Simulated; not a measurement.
`[SiH3]O[SiH2]S` + `BNC` → `BN(C)[SiH2]S` + silanol  (ligand exchange at the Si–O bond)

Calculated with an electronic-structure code (gas phase, PBE0-D4/def2-TZVP geometries, no zero-point term in ΔE). CBS: MP2 limit from def2 TZ/QZ plus the TZ coupled-cluster correction, frozen cores. Functionals use def2-TZVPP. B3LYP here is the variant with VWN-RPA as its local correlation; programs differ in this. Each species was taken in one conformer, which may not be the lowest.

Is it downhill or uphill in electronic energy at CCSD(T)/CBS, and by how much? (An estimate is asked.)

Computed: Uphill: ΔE = +80.2 kJ/mol.

What do these levels give: PBE-D4, ωB97X-V, B3LYP, MP2/def2-QZVPP, HF/CBS(def2), MP2/CBS(def2)? (Estimate.)

The calculation gave: PBE-D4 76.7, ωB97X-V 82.4, B3LYP 90.3, MP2/def2-QZVPP 78.2, HF/CBS(def2) 101.5, MP2/CBS(def2) 78.0 kJ/mol.

Largest T1 diagnostic among the species: 0.012.

The D4 term adds −4.5 kJ/mol with B3LYP and −2.4 kJ/mol with PBE0; it sums over pairs of atoms, weighted by their polarisabilities, and B3LYP, whose exchange is more repulsive, gets the larger term. In def2-TZVPP, CCSD(T) changes the Hartree–Fock value by −20.5 kJ/mol (the triples alone add −3.3 kJ/mol) and MP2 changes it by −22.6 kJ/mol.

Wall-clock times of runs on species here (6 to 13 atoms): PBE-D4/def2-TZVPP single point (4 runs), 0.9 to 3.6 s each; CCSD(T)/def2-TZVPP single point (4 runs), 5.5 s to 4.6 min each. They ran on 2 to 4 threads of various Arm Neoverse and Intel Xeon processors (where recorded). Some hosts were shared, and the program was a development build.
